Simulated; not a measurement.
Harmonic frequencies (cm⁻¹) at PBE0-D4/def2-TZVP from the program: 58, 118, 150, 187, 200, 265, 353, 366, 378, 403, 442, 548, 587, 610, 642, 644, 673, 715, 742, 766, 884, 922, 938, 941, 975, 1065, 1084, 1144, 1282, 1319, 1458, 1658, 1922, 1960, 2211, 2221, 2256, 3078, 3145, 3544, 3653, 3798.

Each molecule was computed in one conformer, which needn't be the lowest.

Question: Which molecule is it?
A. `CNB[SiH2]C`
B. `[SiH3]NC[SiH2]Cl`
C. `NC(O)([SiH3])[CH2][GaH2]`
D. `C1=[CH][GeH2][SiH2]1`

Answer: C.

Wall times of runs on species here: PBE0-D4/def2-TZVP vibrational analysis (4 runs), 91 s to 4.1 min each. They ran on 2 to 4 threads of various AMD EPYC, Arm Neoverse and Intel Xeon processors, plus one NVIDIA H100 GPU for one of the runs. Shared hosts and GPUs; development build.
